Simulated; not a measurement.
Effect of the nuclear size on neutral fermium, [Rn] 5f12 7s2. Calculated with a radial shooting solver on a logarithmic mesh with Libxc functionals: Dirac Kohn-Sham, PBE, spin-unpolarised, spherical densities, finite nucleus; open shells fill j = l - 1/2 first; Fermi nuclear charge, rms radius 5.89 fm. The rms radius is varied about that value; shifts are against it.

rms radius (fm) = 4.8141: total energy shift (eV) -271; density at nucleus (e/bohr^3) 1.399e+07; 1s1/2 shift (meV) -102000; 2s1/2 shift (meV) -18800; 6s1/2 shift (meV) -63.5; 6p1/2 shift (meV) -0.402; 7s1/2 shift (meV) -2.53; 5f7/2 shift (meV) 9.00; 7p1/2 (empty) shift (meV) 1.84
rms radius (fm) = 5.5733: total energy shift (eV) -80.7; density at nucleus (e/bohr^3) 1.264e+07; 1s1/2 shift (meV) -30400; 2s1/2 shift (meV) -5600; 6s1/2 shift (meV) -18.9; 6p1/2 shift (meV) -0.126; 7s1/2 shift (meV) -0.753; 5f7/2 shift (meV) 2.68; 7p1/2 (empty) shift (meV) 0.546
rms radius (fm) = 5.8852: total energy shift (eV) 0; density at nucleus (e/bohr^3) 1.218e+07; 1s1/2 shift (meV) 0.000; 2s1/2 shift (meV) 0.000; 6s1/2 shift (meV) 0.000; 6p1/2 shift (meV) 0.000; 7s1/2 shift (meV) 0.000; 5f7/2 shift (meV) 0.000; 7p1/2 (empty) shift (meV) 0.000
rms radius (fm) = 6.3325: total energy shift (eV) 118; density at nucleus (e/bohr^3) 1.157e+07; 1s1/2 shift (meV) 44400; 2s1/2 shift (meV) 8180; 6s1/2 shift (meV) 27.6; 6p1/2 shift (meV) 0.193; 7s1/2 shift (meV) 1.10; 5f7/2 shift (meV) -3.92; 7p1/2 (empty) shift (meV) -0.798
rms radius (fm) = 6.8916: total energy shift (eV) 269; density at nucleus (e/bohr^3) 1.091e+07; 1s1/2 shift (meV) 101000; 2s1/2 shift (meV) 18700; 6s1/2 shift (meV) 62.9; 6p1/2 shift (meV) 0.455; 7s1/2 shift (meV) 2.51; 5f7/2 shift (meV) -8.94; 7p1/2 (empty) shift (meV) -1.82

Slopes of the eigenvalues against <r^2> in GHz/fm^2, as finite differences over the two radii next to the reference (eigenvalue slopes, not the field-shift constants of lines): 1s1/2 2000000, 2s1/2 369000, 6s1/2 1240, 6p1/2 8.52, 7s1/2 49.6, 5f7/2 -177, 7p1/2 (empty) -35.9.

Run times: 5 timed runs behind this took 0.17 to 0.19 s of wall time each (median 0.17 s), on one thread (processor not recorded).
